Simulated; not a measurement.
Coupled-cluster diagnostics for Ru(C5H4Me)(CO)2(SH) (C8H8O2RuS).

Geometry of the singlet (PBE-D4/def2-SVP):

Cartesian coordinates in Å:
```
Ru 0.1003 0.9394 -0.2128
C -0.1204 -1.3373 0.2617
C -0.5975 -1.9269 1.5511
C -0.9423 -0.9858 -0.8671
C -0.0804 -0.5013 -1.9186
C 1.2684 -0.5327 -1.4357
C 1.2409 -1.0467 -0.0850
H 0.1088 -1.7164 2.3757
H -0.6905 -3.0284 1.4475
H -1.5888 -1.5254 1.8361
H -2.0321 -1.0943 -0.9188
H -0.3997 -0.1846 -2.9191
H 2.1646 -0.2521 -2.0020
H 2.1096 -1.2043 0.5655
C -0.9905 2.2732 -0.8982
O -1.6880 3.0860 -1.3546
C 1.4512 2.1610 0.1477
O 2.3253 2.8980 0.3662
S -0.8291 1.3090 1.9911
H -0.8100 2.6696 2.0694
```

In the def2 sets Ru takes a core potential; there is no spin–orbit coupling. Correlated methods freeze 15 core orbitals; core or outer-core shells of Ru are correlated, in sets that lack core-valence functions.

Geometry of the charge 0 triplet (PBE-D4/def2-SVP):

```tsv
atom	x (Å)	y (Å)	z (Å)
Ru1	-0.4605	-0.4102	-1.0008
C2	0.5554	0.5409	1.2623
C3	-0.1684	1.1879	2.3984
C4	0.9872	-0.7939	1.1689
C5	1.6231	-0.9927	-0.1224
C6	1.6672	0.2718	-0.8004
C7	0.9069	1.1904	0.0000
H8	-1.0612	1.7425	2.0450
H9	0.4860	1.9211	2.9178
H10	-0.5034	0.4410	3.1427
H11	0.8112	-1.5790	1.9154
H12	2.1182	-1.9147	-0.4522
H13	2.2061	0.5007	-1.7270
H14	0.7609	2.2568	-0.2172
C15	-0.5499	-1.7231	-2.3346
O16	-0.5637	-2.5410	-3.1647
C17	-1.3727	0.7118	-2.1821
O18	-1.9044	1.4397	-2.9223
S19	-2.2623	-1.0208	0.4817
H20	-3.2755	-1.2291	-0.4085
```

Q: Estimate the CCSD(T) correlation energy, the shares of MP2 and (T), T1 and the reference's ⟨S²⟩ for: charge 0, singlet, own geometry in def2-SVP; charge 0, triplet, own geometry in def2-SVP; and the rough time on 2 threads of AMD EPYC 7R13 on a shared host and a share (18 GiB) of an NVIDIA H100 80GB HBM3.

A: 
| state | basis | correlation (eV) | MP2 share (%) | (T) share (%) | T1 | ⟨S²⟩ (pure) | wall time |
| --- | --- | --- | --- | --- | --- | --- | --- |
| charge 0, singlet, own geometry | def2-SVP | -58.592 | 96.5 | 4.7 | 0.024 | 0.00 (0.00) | 10 s |
| charge 0, triplet, own geometry | def2-SVP | -58.355 | 95.5 | 4.8 | 0.031 | 2.08 (2.00) | 37 s |
Customary marks for T1 are 0.02 (closed shells), 0.045 (open shells) and about 0.05 (3d metals). T1 exceeds 0.02 in 2 of 2 rows and 0.045 in 0; the higher it lies, the less the single-reference result can be trusted.
